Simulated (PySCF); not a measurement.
# tetracene (C18H12): A ladder of levels

System: tetracene (C18H12), SMILES c1ccc2cc3cc4ccccc4cc3cc2c1.

All runs: gas phase, vertical, PySCF SCF with an in-house response code, density fitting, core orbitals frozen in the response. The brightest state is taken among those sought (5 to 8). Bases without diffuse functions give polarisabilities too low.

Cheaper levels gave:

| level | response | geometry | HOMO / eV | LUMO / eV | S1 / eV | f(S1) | brightest / eV | polarisability / bohr³ | ΔSCF IP / eV | rough CPU minutes (shared hosts, mixed chips) |
| --- | --- | --- | --- | --- | --- | --- | --- | --- | --- | --- |
| PBE0/6-31G* | TDA | GFN2-xTB | -5.06 | -2.02 | 2.82 | 0.098 | 2.82 | 215 |  | 0.5 |

Problem. What do these better levels give?

```json
{"level": "PBE0/def2-TZVP", "response": "TDA", "geometry": "PBE0-D3(BJ)/def2-SVP"}
```

Solution. 
```csv
level,response,geometry,HOMO / eV,LUMO / eV,S1 / eV,f(S1),brightest / eV,polarisability / bohr³,ΔSCF IP / eV,"rough CPU minutes (shared hosts, mixed chips)"
PBE0/def2-TZVP,TDA,PBE0-D3(BJ)/def2-SVP,-5.33,-2.33,2.71,0.084,2.71,249,,4
```

Time and hardware: of two timed runs behind this (inputs of 30 atoms), the shorter took 31 s of wall time and the longer 1.9 min, on 1 to 2 threads of Arm Neoverse V1 or Arm Neoverse V2. The machines were shared with other jobs, which can slow a run.
